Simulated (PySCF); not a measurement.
**Two-component Hartree-Fock for Lr⁹⁵⁺ (lawrencium, charge +95)**

Start: [He] 2s2 2p4; 2p1/2 filled at m_j = -1/2, +1/2; 2p3/2 filled at m_j = +1/2, +3/2. Calculated with PySCF 2.14 in an uncontracted even-tempered set (16 s from 100 bohr⁻², ratio 2.4; 14 p from 140 bohr⁻², ratio 2.4; 5 d from 450 bohr⁻², ratio 2.6; 4 f from 670 bohr⁻², ratio 2.6): generalised Hartree-Fock with the X2C-1e Hamiltonian and a Gaussian nucleus; one run each with spin-orbit coupling (SO) switched off, then screened by Boettger's factors.

```csv
spinor shell,electrons,"ε, spin-free (eV)","ε, screened SO (eV)",weight of nominal j (screened SO),"rms radius, screened SO (bohr)"
1s1/2,2,-166163.4,-165945.9,1.000,0.0127
2s1/2,2,-41272.9,-41208.4,1.000,0.0506
2p1/2,2,-35191.8,-40543.8,1.000,0.0417
2p3/2,2,-35191.8,-33444.5,1.000,0.0521
```

```csv
quantity,spin-free,screened SO
E (hartree),-21133.39476,-21405.73759
M_J,2,2
⟨J²⟩,6.000,6.000
⟨L²⟩,2.000,3.404
⟨S²⟩,2.000,1.426
```

Each row is a mean over spinors that exchange with the open shell spreads, by up to 136.64 eV (2s1/2).

Breit and QED terms are absent; they matter most for the inner s and p1/2 levels.

Densities and radii are taken from the X2C orbitals without a picture-change correction, which distorts them close to the nucleus.

Without spin-orbit coupling the j labels of p, d and f shells carry no meaning; the spin-free column gives the mean over the occupied spinors of each nl shell.

Timing: of two timed runs behind this, the shorter took 6.5 s of wall time and the longer 12 s, on one thread of Arm Neoverse N1. The hosts were shared, so the times are rough. Work shared with other runs, such as the integrals, isn't counted.
